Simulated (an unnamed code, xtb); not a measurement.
One start, two levels: [TiCl3(OH)]+, ligands placed rigidly round Ti1: seesaw.

```xyz
6

Ti     0.5829    -0.1038    -0.1725
Cl     1.2398     1.2885     1.2931
Cl    -0.0751    -1.4987    -1.6407
Cl     0.4707     1.4611    -1.6089
O     -0.7447    -0.4685     0.7690
H     -1.4737    -0.6784     1.3597
```
Charge +1, spin multiplicity 2.

With GFN2-xTB (xtb 6.7.1) the first stationary point (minimum) lies 116.3 kJ/mol below the start; the intended bonds are there, in a shape that is four-coordinate with largest angles of 117° and 117°; point group C3v.

Q: What does PBE0/def2-TZVP, unrestricted (unnamed code) give from the same start?

A: The same connectivity: the first stationary point (minimum) lies 163.3 kJ/mol below the start; the intended bonds are there, in a shape that is four-coordinate with largest angles of 116° and 116°, with a short Cl···Cl contact of 2.70 Å; point group Cs.
Distances (Å): Ti1–Cl2 2.121, Ti1–Cl3 2.261, Ti1–Cl4 2.261, Ti1–O5 1.705, O5–H6 0.966; angles (°): Cl2–Ti1–Cl3 116.0, Cl2–Ti1–Cl4 116.0, Cl2–Ti1–O5 114.8, Cl3–Ti1–Cl4 73.4, Cl3–Ti1–O5 115.2, Cl4–Ti1–O5 115.2, Ti1–O5–H6 163.5. The multiplicity was held at 2; other spin states were not compared, and one may lie lower.
GFN2-xTB: This xTB method has no spin polarisation; the multiplicity only sets the occupations.
PBE0: <S²> = 0.76. Bonds are judged by distance (1.2 times the sum of covalent radii, 1.32 for bridging hydrogen, 1.5 where pieces are held stiffly; atoms across a flat four-ring of two O, N, S or halogen bridges, and doubly bridged s-block atoms, are not joined).
